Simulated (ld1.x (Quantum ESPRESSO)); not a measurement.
# astatine, TM: configuration errors across variants

astatine (At), norm-conserving Troullier–Martins (Kleinman–Bylander form), made with ld1.x (Quantum ESPRESSO) 7.5 (LDA (PZ), scalar-relativistic). Core [Xe] 4f14 5d10, reference 6s1.75 6p5.25. Waves: 6s (bound): rc 1.35 bohr; 6d channel at 0.4 Ry: rc 1.90 bohr; 6p (bound): rc 1.80 bohr. Local part: the p channel. Core correction: none.

All-electron excitation energies from the reference (eV): (1) 6s2 6p5 -3.213; (2) 6s2 6p4 7.480; (3) 6s2 6p3 26.441; (4) 6s2 6p5.3 -4.943; (5) 6s1 6p6 9.769; (6) 6s2 6p1 91.918; (7) 6s2 6p2 54.396; (8) 6s1.75 6p5.25 spin -0.111; (9) 6s2 6p5 spin -3.323.

Spin tests fill each open shell by Hund’s rule, majority spin first.

4 further variants failed, have other tests or another functional or relativity, and are left out.

A true bound ghost makes a file unfit for plane-wave use even where its test errors are small: the radial tests pick states by their node count and pass the ghost by.

Errors AE − PS in meV (a dash: test not solved or not reliable):

| change | (1) | (2) | (3) | (4) | (5) | (6) | (7) | (8) | (9) | bound ghosts |
| --- | --- | --- | --- | --- | --- | --- | --- | --- | --- | --- |
| base | +0.9 | +1.4 | +2.8 | +1.3 | +7.5 | -11 | -0.6 | +37 | +22 | d, s |
| wave 6d channel at 0.4 Ry: rc 1.90 bohr becomes 6d channel at 5.75 Ry: rc 1.90 bohr | +0.9 | +1.4 | +2.8 | +1.3 | +7.5 | -11 | -0.6 | +37 | +22 | s |
| wave 6s (bound): rc 1.35 bohr becomes 6s (bound): rc 1.66 bohr | +1.4 | +1.5 | +6.8 | +2.1 | +7.1 | +39 | +17 | +37 | +22 | d, s |
| wave 6d channel at 0.4 Ry: rc 1.90 bohr becomes 6d channel at 0.4 Ry: rc 2.40 bohr | +0.9 | +1.4 | +2.8 | +1.3 | +7.5 | -11 | -0.6 | +37 | +22 | s |
| core correction a·sin(br)/r model core inside 1.44 bohr | -2.5 | -7.0 | -40 | -2.6 | -22 | -422 | -152 | +0.1 | -2.9 | d, s |

Question: Give the same row for: wave 6p (bound): rc 1.80 bohr becomes 6p (bound): rc 2.04 bohr.

Answer: +1.0, +1.5, +16, +2.0, +5.5, +175, +63, +37, +23; bound ghosts: d.

Time and hardware: 6 timed runs behind this needed 2 to 2.9 s of wall time each (median 2.1 s), on one thread (processor not recorded).
